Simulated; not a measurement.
Reactions of `F[SiH2][GeH3]`.

Gas-phase electronic energies from the program, PBE0-D4/def2-TZVP geometries. CCSD(T)/CBS adds triple-zeta CCSD(T) − MP2 to the extrapolated MP2 energy (def2 sets, frozen cores). This one scheme is used for every species. Functionals use def2-TZVPP. For Br, Ge outer-core shells are correlated without core-valence functions, which leaves a few kJ/mol of doubt a bond. Scalar relativity is left out up to krypton. One conformer a species, not always the lowest.

```csv
reaction,PBE0-D4 (eV),HF/CBS(def2) (eV),r2SCAN-D4 (eV),CCSD(T)/CBS(def2) (eV)
`F[SiH2][GeH3]` + CH₃OH → `CO[SiH2]F` + GeH₄,-0.98,-1.33,-1.09,-1.11
`F[SiH2][GeH3]` + `CC(=O)O` → `CC(=O)O[SiH2]F` + GeH₄,-0.79,-1.11,-0.90,-0.95
`F[SiH2][GeH3]` + `CC#CO` → `CC#C[O][GeH3]` + `F[SiH3]`,-0.15,-0.52,-0.24,-0.28
`F[SiH2][GeH3]` + `CN[SiH2]Cl` → `CN([SiH2]F)[SiH2]Cl` + GeH₄,-0.58,-0.73,-0.64,-0.70
`F[SiH2][GeH3]` + `N[SiH2][SiH3]` → `F[SiH2]N[SiH2][SiH3]` + GeH₄,-0.68,-0.89,-0.74,-0.78
`F[SiH2][GeH3]` + `NC1=C[SiH2]1` → `[GeH3][NH]C1=C[SiH2]1` + `F[SiH3]`,0.13,-0.13,0.09,-0.03
`F[SiH2][GeH3]` + `O[SiH](O)F` → `O[SiH](F)[O][GeH3]` + `F[SiH3]`,-0.17,-0.60,-0.24,-0.31
`F[SiH2][GeH3]` + `NCOC=O` → `O=CO[SiH2]F` + `N[CH2][GeH3]`,-0.93,-1.19,-0.98,-1.14
`F[SiH2][GeH3]` + `OB[CH2][AlH2]` → `F[SiH]([AlH2])[GeH3]` + `CBO`,0.12,0.24,0.20,0.22
`F[SiH2][GeH3]` + `C=CBr` → `[GeH3]/[CH]=C\Br` + `F[SiH3]`,0.29,0.20,0.26,0.17
```

Largest T1 diagnostic: 0.015, for `O=CO[SiH2]F`.

Wall-clock times of runs on species here (5 to 13 atoms): PBE0-D4/def2-TZVPP single point (25 runs), 0.55 to 7.5 s each on 2 to 4 threads, plus one NVIDIA H100 GPU for one of the runs; PBE0-D4/def2-TZVP vibrational analysis (20 runs), 7.5 s to 4.9 min each on 2 to 4 threads. They ran on various AMD EPYC, Arm Neoverse and Intel Xeon processors (where recorded). Some hosts and some GPUs were shared, and the program was a development build.
